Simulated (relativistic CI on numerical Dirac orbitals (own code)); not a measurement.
**Sg4+ (6d2) in a crystal field**

Calculated by Dirac-Coulomb-Breit CI, KLI orbitals optimised for each configuration, model QED, valence Slater integrals scaled by 0.9, one configuration in a parametric crystal field (own radial code). With so little scaling, terms lie 10 to 35 % too far apart, which can change the order of excited levels.

Field parameters in Wybourne normalisation: Oh B⁴₀ = 21Dq, B⁴₄ = √(5/14) B⁴₀. The field is a parameter set, without covalency.

S is read from ⟨S²⟩ = S(S + 1).

Levels (cm⁻¹, degeneracy): 0 (2), 481 (3), 8057 (3), 8631 (1), 15222 (3), 15798 (2), 29920 (1), 45377 (1), 46605 (3), 48388 (3), 48687 (2), 53376 (1).

Question: Which field gives this pattern?
A. Oh, 10Dq = 43750 cm⁻¹
B. Oh, 10Dq = 32350 cm⁻¹
C. Oh, 10Dq = 39900 cm⁻¹

Answer: A. Oh, 10Dq = 43750 cm⁻¹, ground level with S = 0.94.
